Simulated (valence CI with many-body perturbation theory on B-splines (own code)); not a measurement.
**Ra49+ in brief**

Level of theory: configuration interaction combined with many-body perturbation theory (CI+MBPT): three valence electrons over a frozen Dirac-Fock core [Kr], a basis of 9 s, 9 p, 10 d, 8 f, 5 g, 3 h, 1 i functions for each j, with the one-electron correlation potential Σ1, the two-electron term Σ2, the three-electron term Σ3, Breit, model QED; selected CI, second order for the rest (own B-spline code, finite nucleus).

The last digits are not significant, and no measured levels were compared; by estimate large intervals hold to a few tenths of a per cent, small ones and those within an open d or f shell to about a per cent. Only levels of the ground parity were solved; by the run's estimate the other parity begins above the list, which can be wrong where configurations are misplaced.

Levels are named by their leading jj configuration (3d3/2^4 stands for four electrons in 3d with j = 3/2), which in mixed levels can hold well under half, so a name can repeat and another be missing.

Rates and lifetimes use the calculated energies. Strong lines usually hold to 10 to 20 %, long lifetimes can be off by a factor of two.

What is the ground level?

(4d3/2^3) J=3/2, composition 42 % 4d³ ⁴F + 41 % 4d³ ²D + 12 % 4d³ ²P, g = 0.740.

What is the ionisation energy?

2733 eV; NIST lists 2731 ± 4 eV (theoretical).

How well does LS coupling describe the low levels?

Among the lowest 19 levels the leading LS term, summed over configurations, holds 57 % on average. For single configurations the figures are 57 % in LS and 99 % in jj coupling. Terms mix most in the J = 3/2 level at 45.11 eV, where the leading one holds 38 %.

Name the longest-lived excited levels whose lifetime is computed, and their main decay.

(4d3/2^2 4d5/2) J=9/2 at 47.63 eV lives 4870 s, mostly by E2 to (4d3/2^2 4d5/2) J=5/2.

Run time: the run behind this took 48 s (wall time) on one thread of Arm Neoverse V2. The host was shared with other jobs, which can slow a run.
